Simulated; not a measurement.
Ideal-gas functions of CH$_{4}$ClGeI, SMILES `[CH3][GeH]([Cl])[I]` at 400 K and 1 bar, from a frequency run at PBE0-D4/def2-TZVP.

Molar mass 251.01 g/mol, point group C1 (symmetry number 1), electronic degeneracy 1, moments of inertia 158.471, 560.347, 668.463 u Å². Harmonic wavenumbers (cm⁻¹, unscaled): 108, 134, 142, 168, 252, 419, 619, 640, 690, 818, 858, 1263, 1442, 1447, 2168, 3067, 3164, 3174.

Use S(trans) = R[1.5 ln M + 2.5 ln T − 1.1517]; rotational temperatures θ = 24.2544 K / I; S(rot) = R[ln(√π/σ · √(T³/θAθBθC)) + 1.5]; for each mode x = 1.438777 ν̃/T, S = R[x/(eˣ − 1) − ln(1 − e⁻ˣ)] and H = RT x/(eˣ − 1); 1 cm⁻¹ = 0.0119627 kJ/mol; R = 8.31446 J/(mol·K).

Problem. By hand: the entropy, in J/(mol·K).

Solution. Translation 183.9. Rotation: θ = 0.1531, 0.0433, 0.0363 K, giving 126.6. Vibration, mode by mode: 16.23, 14.46, 13.99, 12.63, 9.41, 5.65, 3.19, 3.00, 2.61, 1.81, 1.62, 0.50, 0.29, 0.28, 0.03, 0.00, 0.00, 0.00, in all 85.7. Electronic 0.0. Sum 396.2 J/(mol·K).

Problem. By hand: H − E and G − E in kJ/mol, counted from the electronic energy.

Solution. Zero-point energy ½ × 20573 × 0.0119627 = 123.1; thermal vibration 17.7; translation, rotation and pV give 4 RT = 13.3. H − E = 154.1 kJ/mol, and G − E = 154.1 − 400 × 396.2/1000 = -4.4 kJ/mol.

Vibration gives 22 % of the entropy, 44.7 J/(mol·K) of it from the modes under 150 cm⁻¹: soft modes count most, and the harmonic formula is weakest for them. The sum counts one conformer and one mirror image; others add a mixing term.

Wall times of runs on this molecule (8 atoms): PBE0-D4/def2-TZVP relaxation, 18 s; PBE0-D4/def2-TZVP vibrational analysis, 1.9 min. They ran on 4 threads of Intel Xeon at 2.6 GHz. The hosts were shared, and the program was a development build.
